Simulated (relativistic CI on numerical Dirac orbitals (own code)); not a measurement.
## Forbidden transitions in Bk LXVI

These numbers are calculated, not measured: Dirac-Coulomb-Breit CI, separate exchange-only KLI orbitals for each configuration, model QED, unscaled Slater integrals (own radial code, finite nucleus).

Configurations in the expansion (outside the closed core [Ar] 3d10): 4s²4p², 4s²4p4d, 4s4p³, 4s²4d², 4p⁴, 4s²4p4f, 4s4p²4d, 4s²4f², 4s4p²4f, 4p²4d², 4s²4d4f, 4s4p4d², 4p³4d, 4p²4f², 4s4p4d4f, 4p³4f, 4s4p4f², 4s²4d5s, 4p²4d4f, 4s²4p5s, 4s²4f5s, 4s²4p5p, 4s4p4d5s, 4p³5s, 4s²4p5d, 4s4p²5s, 4s4p4f5s, 4s²4p5f, 4p²4d5s, 4s²4p5g, 4s4p²5p, 4s²5s², 4p²4f5s, 4s4p²5d, 4s4p²5f, 4s²4p6s. Levels of other configurations are missing.

| λ vac (nm) | Lower | Upper | Type | A (s⁻¹) | E lower (eV) | E upper (eV) |
| --- | --- | --- | --- | --- | --- | --- |
| 2.8475 | 4s²4p² ³P1 [2] | 4s²4p² ¹S0 [13] | M1 | 6.83e+08 | 410.60 | 846.02 |
| 2.8886 | 4s²4p² ¹D2 [3] | 4s²4p² ¹S0 [13] | E2 | 1.44e+08 | 416.81 | 846.02 |
| 2.9398 | 4s²4p² ³P1 [2] | 4s²4p² ³P2 [12] | M1 | 3.17e+08 | 410.60 | 832.34 |
| 2.9746 | 4s²4p² ³P0 [1] | 4s²4p² ¹D2 [3] | E2 | 4.97e+07 | 0.00 | 416.81 |
| 2.9837 | 4s²4p² ¹D2 [3] | 4s²4p² ³P2 [12] | E2 | 8.80e+07 | 416.81 | 832.34 |
| 2.9837 | 4s²4p² ¹D2 [3] | 4s²4p² ³P2 [12] | M1 | 3.13e+08 | 416.81 | 832.34 |
| 3.0196 | 4s²4p² ³P0 [1] | 4s²4p² ³P1 [2] | M1 | 4.06e+08 | 0.00 | 410.60 |
| 3.0683 | 4s²4p4d ³P°2 [8] | 4s²4p4d ³F°4 [30] | E2 | 3.36e+07 | 745.89 | 1149.97 |
| 3.0803 | 4s²4p4d ³F°3 [9] | 4s²4p4d ³F°4 [30] | E2 | 1.91e+07 | 747.46 | 1149.97 |
| 3.0803 | 4s²4p4d ³F°3 [9] | 4s²4p4d ³F°4 [30] | M1 | 3.11e+08 | 747.46 | 1149.97 |

Terms are leading LS components. Brackets give the number of a level in order of energy, since labels repeat. The list gives strong lines, with weight on those to low levels, among the lowest 400 of 1751 levels, so that lines to higher ones, which can be the strongest, are missing. Levels whose partners in the same complex of configurations lie outside the list can be far off, and so can their lines. Rates are taken at the computed energies, electric ones in the length gauge.

At this charge energies of transitions that change n are usually good to better than 1 %, and those within a shell (Δn = 0) to a few per cent.

LS names give the leading component of a level, which can be under half, so a name can repeat, a term be missing and a line seem to break the LS rules.

Timing: the run behind this took 2.8 s of wall time on one thread (processor not recorded).
